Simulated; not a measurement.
Ag(CO)F (AgCOF). The state is a singlet with charge 0. Geometry PBE-D4/def2-TZVP.

```
atom    x (Å)    y (Å)    z (Å)
 Ag1   0.3802   0.6579  -0.0165
  C2  -0.5921  -0.9948   0.0370
  O3  -1.1600  -1.9836   0.0596
  F4   1.3719   2.3205  -0.0801
```

In the def2 sets Ag takes a core potential, while STO-3G treats all electrons; there is no spin–orbit coupling. B3LYP takes the VWN-RPA correlation.

Q: Estimate the orbital energies around the gap (eV) with HF/STO-3G, r2SCAN-D4/def2-TZVP, r2SCAN-D4/def2-TZVPD, B3LYP-D4/def2-TZVP, PBE0-D4/def2-TZVPD.

A: 
```
orbital  HF/STO-3G  r2SCAN-D4/def2-TZVP  r2SCAN-D4/def2-TZVPD  B3LYP-D4/def2-TZVP  PBE0-D4/def2-TZVPD
 HOMO−5      -9.32                -9.60                 -9.65              -10.63              -10.95
 HOMO−4      -8.12                -9.46                 -9.47              -10.63              -10.95
 HOMO−3      -8.12                -9.46                 -9.47              -10.62              -10.91
 HOMO−2      -7.80                -7.40                 -7.44               -8.39               -8.68
 HOMO−1      -7.80                -7.36                 -7.43               -8.39               -8.68
   HOMO      -6.15                -7.36                 -7.43               -8.33               -8.53
   LUMO       4.58                -3.37                 -3.39               -2.87               -2.62
 LUMO+1       4.58                -3.37                 -3.39               -2.87               -2.62
 LUMO+2       8.90                -0.68                 -0.73               -0.46               -0.18
 LUMO+3       8.91                 0.55                  0.47                0.50                0.33
 LUMO+4       9.72                 0.55                  0.47                0.50                0.66
 LUMO+5      16.30                 1.17                  0.59                0.72                0.66
```

Cost: 5 timed runs behind this (inputs of 4 atoms) took 0.35 to 2.5 s of wall time each (median 1.6 s), on 4 threads of Arm Neoverse V1. For example: B3LYP-D4/def2-TZVP single point, 1 s; PBE0-D4/def2-TZVPD single point, 1.6 s; r2SCAN-D4/def2-TZVP single point, 1.9 s; r2SCAN-D4/def2-TZVPD single point, 2.5 s. Launch command: `dft run in.yaml --threads 4 --pin off --events-out ev --progress --plain --max-ram 3916MiB`. The times give a sense of scale, and aren't a controlled comparison. The hosts were shared with other jobs. The program was a development build.
